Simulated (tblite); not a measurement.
Species: C8H11 (doublet state).
Numbering: `[CH3:1][CH2:2][C:3]1=[CH:4][CH:5]=[CH:6][CH:7][CH2:8]1` (hydrogens: H9, H10, H11 on C1; H12, H13 on C2; H14 on C4; H15 on C5; H16 on C6; H17 on C7; H18, H19 on C8)

Geometry (GFN2-xTB, Å), atoms numbered from 1 in this order:
```xyz
19
C8H11 angstrom
C     -2.472    0.155   -0.650
C     -1.620   -0.682    0.312
C     -0.190   -0.238    0.306
C      0.291    0.650    1.219
C      1.621    1.091    1.204
C      2.502    0.611    0.222
C      2.090   -0.272   -0.719
C      0.691   -0.781   -0.775
H     -2.114    0.051   -1.672
H     -3.510   -0.168   -0.616
H     -2.425    1.207   -0.377
H     -1.685   -1.733    0.018
H     -2.031   -0.584    1.319
H     -0.372    1.026    1.987
H      1.966    1.794    1.946
H      3.527    0.954    0.226
H      2.772   -0.643   -1.471
H      0.695   -1.883   -0.727
H      0.254   -0.548   -1.760
```

Method: GFN2-xTB as coded in tblite; computed harmonic values from a numerical Hessian at the method's own geometry, unscaled. Against measured fundamentals such values can be off by several per cent, at times by over 20. One conformer, not necessarily the lowest. Open shells enter through the occupations alone, without spin polarisation, and single modes of such species can be off by tens of per cent.

Harmonic wavenumbers (cm⁻¹): 52.2, 93.4, 189.7, 203.9, 298.5, 342.9, 443.2, 489.1, 516.6, 555.2, 686.9, 764.4, 769.4, 821.4, 870.1, 910.6, 926.5, 928.4, 989.3, 1020.8, 1045.4, 1066.8, 1085.4, 1130.8, 1164.1, 1182.1, 1200.3, 1238.8, 1296.5, 1316.0, 1340.1, 1381.8, 1397.2, 1406.5, 1429.6, 1485.1, 1500.1, 1504.3, 1528.2, 1607.9, 2791.3, 2851.8, 2955.2, 2974.6, 3029.8, 3033.8, 3039.4, 3056.1, 3062.2, 3076.0, 3102.0.

A = 4305, B = 1457, C = 1199 MHz; mass 107.086 u (most abundant isotopes); point group C1, symmetry number 1; spin multiplicity 2.

Problem. What is the zero-point energy?

Solution. ½Σν̃ = 35576 cm⁻¹ = 101.72 kcal/mol.

Problem. Entropy at 298.15 K, 1 bar (ideal gas, RRHO, classical rotation)?

Solution. Translation 39.95, rotation 28.15, vibration 20.28, spin (R ln 2) 1.38: S = 89.8 cal/(mol K).

Problem. And Cp and H(298.15 K) − H(0)?

Solution. Cp = 32.62 cal/(mol K), of which vibrations give 24.67 (their classical limit is 51 R = 101.3); H(298.15 K) − H(0) = 5.70 kcal/mol without the zero-point energy, 3.33 from vibrations.

Problem. Blend soft modes into free rotors: weight 1/[1 + (100 cm⁻¹/ν̃)⁴] for the oscillator and the rest for a rotor with moment μB/(μ + B), μ = h/(8π²ν), B = 10⁻⁴⁴ kg m². What vibrational entropy results?

Solution. 18.77 cal/(mol K) in place of 20.28, which changes −T·S at 298.15 K by +0.45 kcal/mol.

Problem. Which modes carry the vibrational entropy at 298.15 K?

Solution. 52.2 cm⁻¹: 4.73; 93.4 cm⁻¹: 3.59; 189.7 cm⁻¹: 2.23; 203.9 cm⁻¹: 2.10; 298.5 cm⁻¹: 1.43; 342.9 cm⁻¹: 1.20 cal/(mol K); the other 45 give 5.00 together.

Hindered rotation and anharmonicity are outside this model. Other conformers, if any are populated, would add a mixing term that is left out. The structure is chiral; the term R ln 2 for an equal mix with its mirror image is left out.

The GFN2-xTB harmonic vibrations run behind this (19 atoms in its input) took 0.51 s on one thread of Arm Neoverse V2, with a peak memory of 0.18 GiB. The host was shared with other jobs, which can slow a run.
